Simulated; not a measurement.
The gradient vanishes at this geometry of CH4BO (charge +1) (point group C3v).

```xyz
7

O      0.4257    -0.0470    -0.1435
C     -0.9562     0.1042     0.3232
B      1.5747    -0.1718    -0.5322
H     -0.9406    -0.1097     1.3962
H     -1.2399     1.1384     0.1053
H     -1.5495    -0.6217    -0.2411
H      2.6858    -0.2925    -0.9080
```
Charge +1, spin multiplicity 1.

Question: A frequency calculation with PBE/def2-TZVP, restricted follows. What does it show?

Answer: Minimum. Harmonic wavenumbers (cm⁻¹): 176, 176, 703, 703, 749, 1137 (the lowest ones). Another start of this set ends 28.2 kcal/mol lower at this level ([H]/[O+]=B/C; Cs).
